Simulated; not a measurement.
Task: Neutral radon, [Rn]. Calculated with a radial shooting solver on a logarithmic mesh with Libxc functionals: non-relativistic Kohn-Sham, LDA (Slater exchange, Perdew-Wang correlation), spin-polarised, spherical densities, point nucleus. Every spin shell is full or empty, so the densities are truly spherical. Functionals are evaluated on that one density, not self-consistently. Rank these orbital-free kinetic functionals by their error against the exact value of the orbitals, and give that value: Thomas-Fermi, von Weizsacker, TF + vW, TF + vW/9, TF + vW/5, LC94, APBEK, revAPBEK, Perdew 92, Thakkar, Pearson, LKT, PG1, DePristo-Kress, Ernzerhof.

Result: Exact: 21854.7 hartree. From best to worst, with 100 (|E| - |E exact|)/|E exact| (equal figures are ties): LC94 +0.03, APBEK +0.06, revAPBEK +0.19, DePristo-Kress -0.19, Ernzerhof -0.46, Perdew 92 -0.65, TF + vW/9 -0.66, Thakkar -0.79, Pearson -0.80, TF + vW/5 +2.41, Thomas-Fermi -4.50, PG1 +12.06, LKT +15.48, TF + vW +30.03, von Weizsacker -65.48.

Run time: the calculation behind this took 0.41 s of wall time on one thread (processor not recorded).
